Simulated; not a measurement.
Reaction (redistribution): `C[Se][AlH][Br]` + `C[O][Ge]([CH3])([NH2])[Cl]` → `C[O][Ge]([CH3])([Cl])[Se]C` + `[NH2][AlH][Br]`

Isolated molecules relaxed with PBE0-D4/def2-TZVP; ΔE leaves out vibrations. CCSD(T)/CBS is the MP2 limit (def2-TZVPP, def2-QZVPP) plus CCSD(T) − MP2 in def2-TZVPP, frozen cores. For Br, Ge, Se outer-core shells are correlated without core-valence functions, which leaves a few kJ/mol of doubt a bond. Scalar relativity is left out up to krypton. One conformer a species, not always the lowest.

```json
{"species": "`C[Se][AlH][Br]`", "SCS-MP2/def2-QZVPP energy (Eh)": "-5255.94739"}
{"species": "`C[O][Ge]([CH3])([NH2])[Cl]`", "SCS-MP2/def2-QZVPP energy (Eh)": "-2746.37344"}
{"species": "`C[O][Ge]([CH3])([Cl])[Se]C`", "SCS-MP2/def2-QZVPP energy (Eh)": "-5130.74079"}
{"species": "`[NH2][AlH][Br]`", "SCS-MP2/def2-QZVPP energy (Eh)": "-2871.59044"}
```

Problem. Work out ΔE.

Solution. ΔE = (-5130.74079) + (-2871.59044) − (-5255.94739) − (-2746.37344) = -0.01040 Eh = -27.3 kJ/mol. CCSD(T)/CBS gives -25.4 kJ/mol.

Largest T1 diagnostic among the species: 0.010.

In def2-TZVPP, CCSD(T) changes the Hartree–Fock value by −6.3 kJ/mol (the triples alone add −0.7 kJ/mol) and MP2 changes it by −9.8 kJ/mol. The D4 term adds −4.6 kJ/mol with B3LYP and −2.7 kJ/mol with PBE0; it sums over pairs of atoms, weighted by their polarisabilities, and B3LYP, whose exchange is more repulsive, gets the larger term.

B3LYP here is the variant with VWN-RPA as its local correlation; programs differ in this.

Wall times of runs on species here (6 to 16 atoms): PBE0-D4/def2-TZVPP single point (4 runs), 3 to 13 s each on 2 to 4 threads, plus one NVIDIA H100 GPU for 2 of the runs; PBE0-D4/def2-TZVP vibrational analysis (3 runs), 80 s to 20 min each on 2 to 4 threads, plus one NVIDIA H100 GPU for one of the runs. They ran on AMD EPYC 7R13 or Arm Neoverse V2 (where recorded). Some hosts and some GPUs were shared with other jobs. The program was a development build.
